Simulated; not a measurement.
C2H5NSi can be A, `C1=C[SiH2]N1`, or B, `[SiH3]C1=NC1`.

Gas-phase electronic energies from the program, PBE0-D4/def2-TZVP geometries. CCSD(T)/CBS is the MP2 limit (def2-TZVPP, def2-QZVPP) plus CCSD(T) − MP2 in def2-TZVPP, frozen cores. Functionals use def2-TZVPP.

Task: Which is lower in electronic energy at CCSD(T)/CBS, and by how much? (Estimate.)

Result: The calculation gave: A, by 137.6 kJ/mol.

Task: Give E(B) − E(A) in kJ/mol with MP2/def2-TZVPP, CCSD(T)/def2-SVP, BLYP-D4, CCSD/def2-TZVPP, PBE0-D4, r2SCAN-D4, HF/def2-TZVPP. (Best estimate.)

Result: the program gave: MP2/def2-TZVPP 134.4, CCSD(T)/def2-SVP 102.5, BLYP-D4 122.3, CCSD/def2-TZVPP 130.3, PBE0-D4 140.8, r2SCAN-D4 138.5, HF/def2-TZVPP 131.1. None reverses the order clearly.

Task: Does the order hold for the free energy at 298.15 K (harmonic terms from PBE0-D4)? (Estimate.)

Result: the program gave: Yes: G(B) − G(A) = +123.1 kJ/mol.

Largest T1 diagnostic: 0.013.

At CCSD(T), def2-SVP lies −35.1 kJ/mol from the extrapolated value and def2-TZVPP −8.4 kJ/mol. From r2SCAN to r2SCAN0 (25 % exact exchange), in def2-TZVPP and without D4, E(B) − E(A) moves by +6.9 kJ/mol.

Wall-clock times of runs on species here (9 atoms): BLYP-D4/def2-TZVPP single point (2 runs), 1.2 to 4.1 s each; PBE0-D4/def2-TZVP vibrational analysis (2 runs), 68 s to 3.4 min each. They ran on 2 threads of Arm Neoverse N1 or Intel Xeon 6975P-C. The hosts were shared, and the program was a development build.
